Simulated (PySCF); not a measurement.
C2H6Be, singlet, geometry from GFN2-xTB (such geometries of metal compounds can be far from the true shape).

Here is a job for PySCF.
```python
from pyscf import gto, scf, dft, solvent

mol = gto.M(
    atom='''
Be    0.00705400    0.00694702    0.00979493
C     1.33406113    0.16700397   -1.08049544
H     2.04406628   -0.65985496   -1.04182976
H     1.94309203    1.05728968   -0.92068604
H     1.03802976    0.22348657   -2.12865820
C    -1.33498712   -0.16791592    1.07920964
H    -1.90906487   -1.08131185    0.91917015
H    -2.07096663    0.63336258    1.00447690
H    -1.06781661   -0.19528840    2.13606203
''',
    basis='6-31g*',
    verbose=4,
)

mf = dft.RKS(mol)
mf.xc = 'b3lyp'
mf = mf.PCM()
mf.with_solvent.method = 'IEF-PCM'
mf.with_solvent.eps = 7.4257
mf.kernel()
```

Task: What is the computed dipole moment (PySCF with B3LYP/6-31G*, IEF-PCM(tetrahydrofuran))?

Result: 0.02 D, which is close to zero and comes from the slight bend at Be in this geometry. With a linear C-Be-C axis and equivalent methyl groups, the dipole vanishes by symmetry.

Task: What HOMO energy does B3LYP/6-31G*, IEF-PCM(tetrahydrofuran) give?

Result: -7.45 eV

Task: Give the number of basis functions at the level B3LYP/6-31G*, IEF-PCM(tetrahydrofuran).

Result: 54

Task: What is the computed HOMO-LUMO gap (B3LYP/6-31G*, IEF-PCM(tetrahydrofuran))?

Result: 8.26 eV

Task: Predict the Mulliken (on the basis functions themselves) charges in atom order from B3LYP/6-31G*, IEF-PCM(tetrahydrofuran).

Result: Be1 0.41, C2 -0.64, H3 0.15, H4 0.15, H5 0.15, C6 -0.64, H7 0.15, H8 0.15, H9 0.15
